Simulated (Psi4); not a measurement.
HN₂ (SMILES N#[NH+]), charge +1, singlet, at a GFN2-xTB geometry.

Input for Psi4:
```
memory 2 GB

molecule {
1 1
N    -0.00000000   -0.00000000   -0.43539476
N     0.00000000    0.00000000    0.64482984
H    -0.00000000   -0.00000000   -1.46604558
}

set {
  basis cc-pvdz
}

energy('mp2')
print_variables()
```

Question: What does this run give for the number of basis functions, total energy?

Answer: 
```yaml
number_of_basis_functions: 33
total_energy: -109.461331 Ha
```
